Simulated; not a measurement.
Consider the ligand exchange at the Si–C bond: `SC[SiH2][SeH]` + `P[SeH]` → `P[Se][SiH2][SeH]` + CH₃SH.

Calculated with an electronic-structure code (gas phase, PBE0-D4/def2-TZVP geometries, no zero-point term in ΔE). CBS: MP2 limit from def2 TZ/QZ plus the TZ coupled-cluster correction, frozen cores. This one scheme is used for every species. DFT in def2-TZVPP. B3LYP here is the variant with VWN-RPA as its local correlation; programs differ in this. For Se outer-core shells are correlated without core-valence functions, which leaves a few kJ/mol of doubt a bond. Scalar relativity is left out up to krypton. Each species was taken in one conformer, which may not be the lowest.

Problem. Is it downhill or uphill in electronic energy at CCSD(T)/CBS, and by how much? (Estimate.)

Solution. The program gave: Downhill: ΔE = -72.6 kJ/mol.

Problem. What do these levels give: BLYP-D4, B3LYP-D4, ωB97X-V, B2PLYP, revPBE, CAM-B3LYP? (Best estimate.)

Solution. Computed: BLYP-D4 -70.7, B3LYP-D4 -71.7, ωB97X-V -68.9, B2PLYP -72.2, revPBE -75.2, CAM-B3LYP -67.1 kJ/mol.

Problem. What do rigid-rotor, harmonic-oscillator terms from PBE0-D4/def2-TZVP frequencies (298.15 K, 1 bar) make of the CCSD(T)/CBS value? (Estimate.)

Solution. Computed: ΔZPE = +7.7 kJ/mol, ΔH = -63.7 kJ/mol, ΔS = 5 J/(mol·K), ΔG = -65.4 kJ/mol. Modes under 50 cm⁻¹ make the entropy rough.

Largest T1 diagnostic among the species: 0.010.

Leaving LDA and LC-ωPBE aside and taking each functional with its dispersion term where it has one, the values, not all of them listed here, spread over 7.1 kJ/mol, from HSE06-D4 to CAM-B3LYP-D4. LDA lies +6.5 kJ/mol from PBE without D4. At CCSD(T), def2-SVP lies +7.5 kJ/mol from the extrapolated value and def2-TZVPP +3.6 kJ/mol.

Wall times of runs on species here (5 to 10 atoms): BLYP-D4/def2-TZVPP single point (4 runs), 0.3 to 11 s each; CAM-B3LYP-D4/def2-TZVPP single point (4 runs), 0.45 to 17 s each; wB97X-V/def2-TZVPP single point (4 runs), 0.9 to 30 s each; PBE0-D4/def2-TZVP vibrational analysis (4 runs), 7.5 s to 7.7 min each. They ran on 2 to 4 threads of various Arm Neoverse and Intel Xeon processors (where recorded). Some hosts were shared with other jobs. The program was a development build.
